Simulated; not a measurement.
The gradient vanishes at this geometry of Ge2Si2.

```xyz
4

Si     0.0000     1.2066    -0.0003
Ge     2.0457     0.0000     0.0003
Si     0.0000    -1.2066    -0.0003
Ge    -2.0457     0.0000     0.0003
```
Charge 0, spin multiplicity 1.

**Question.** Is this stationary point a minimum or a saddle point for PBE0-D3(BJ)/def2-TZVP, restricted as run? Give the evidence from the Hessian.

**Answer.** Minimum. Modes (cm⁻¹): 62, 192, 227, 397, 413, 436. The finite-difference Hessian keeps the D3 coordination weights fixed. The multiplicity was held at 1; other spin states were not compared, and one may lie lower.
